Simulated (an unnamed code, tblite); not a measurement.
Removing and adding an electron: AlCl2(OMe) (CH₃AlCl₂O). Total charge 0; singlet. Geometry: r2SCAN-D4/def2-SVP. The unnamed code, gas phase; energy differences of separate SCF runs; the oxidised species was run as a doublet alone; the reduced species was run as a doublet alone.

```xyz
8

Al    0.021   -0.132    1.532
Cl   -0.602    1.784    2.092
Cl    0.454   -1.559    2.984
O     0.182   -0.553   -0.084
C     0.018    0.005   -1.358
H    -0.712   -0.585   -1.939
H     0.976   -0.012   -1.906
H    -0.338    1.051   -1.320
```

The xTB rows come from tblite. HOMO above LUMO, or a gap near zero within one spin, warns that the state may not be the lowest or that an electron is smeared out.

```json
{"level": "GFN1-xTB", "−HOMO (eV)": "12.54", "vertical IE (eV)": "15.18", "−LUMO (eV)": "7.68", "vertical EA (eV)": "4.97", "HOMO–LUMO gap (eV)": "4.86", "IE − EA (eV)": "10.21", "remarks": "–"}
{"level": "GFN2-xTB", "−HOMO (eV)": "11.81", "vertical IE (eV)": "14.46", "−LUMO (eV)": "7.58", "vertical EA (eV)": "4.85", "HOMO–LUMO gap (eV)": "4.23", "IE − EA (eV)": "9.61", "remarks": "–"}
{"level": "PBE-D4/def2-TZVP", "−HOMO (eV)": "7.10", "vertical IE (eV)": "10.19", "−LUMO (eV)": "1.80", "vertical EA (eV)": "–", "HOMO–LUMO gap (eV)": "5.30", "IE − EA (eV)": "–", "remarks": "gap within one spin near zero (+1 doublet)"}
{"level": "PBE-D4/def2-TZVPD", "−HOMO (eV)": "7.16", "vertical IE (eV)": "–", "−LUMO (eV)": "2.00", "vertical EA (eV)": "0.10", "HOMO–LUMO gap (eV)": "5.16", "IE − EA (eV)": "–", "remarks": "HOMO above zero (-1 doublet)"}
{"level": "r2SCAN-D4/def2-TZVP", "−HOMO (eV)": "7.43", "vertical IE (eV)": "10.43", "−LUMO (eV)": "1.36", "vertical EA (eV)": "–", "HOMO–LUMO gap (eV)": "6.08", "IE − EA (eV)": "–", "remarks": "–"}
{"level": "r2SCAN-D4/def2-TZVPD", "−HOMO (eV)": "7.46", "vertical IE (eV)": "–", "−LUMO (eV)": "1.51", "vertical EA (eV)": "-0.08", "HOMO–LUMO gap (eV)": "5.95", "IE − EA (eV)": "–", "remarks": "HOMO above zero (-1 doublet)"}
{"level": "PBE0-D4/def2-TZVP", "−HOMO (eV)": "8.63", "vertical IE (eV)": "10.76", "−LUMO (eV)": "0.93", "vertical EA (eV)": "–", "HOMO–LUMO gap (eV)": "7.70", "IE − EA (eV)": "–", "remarks": "–"}
{"level": "PBE0-D4/def2-TZVPD", "−HOMO (eV)": "8.67", "vertical IE (eV)": "–", "−LUMO (eV)": "1.19", "vertical EA (eV)": "-0.05", "HOMO–LUMO gap (eV)": "7.48", "IE − EA (eV)": "–", "remarks": "HOMO above zero (-1 doublet)"}
```

   A HOMO above zero means that the electron is unbound at that level or that self-interaction error raises the level; the energy of removing that electron tells which. Raw xTB energy differences between charge states are shifted by several eV; the methods need an empirical correction for them. A negative affinity means that the extra electron isn't bound; its size then hangs on the basis.

Wall times with 8 atoms in the input: PBE-D4/def2-TZVPD single point in the unnamed code (2 runs), 2.3 to 4.8 s each on 4 threads; PBE-D4/def2-TZVP single point in the unnamed code (2 runs), 1.4 to 7.5 s each on 4 threads; PBE0-D4/def2-TZVPD single point in the unnamed code (2 runs), 3.1 to 9 s each on 4 threads; PBE0-D4/def2-TZVP single point in the unnamed code (2 runs), 2.2 to 12 s each on 4 threads; r2SCAN-D4/def2-TZVPD single point in the unnamed code (2 runs), 4.4 to 13 s each on 4 threads; r2SCAN-D4/def2-TZVP single point in the unnamed code (2 runs), 3.3 to 19 s each on 4 threads. They ran on Arm Neoverse V2. The hosts were shared, and the unnamed code was a development build.
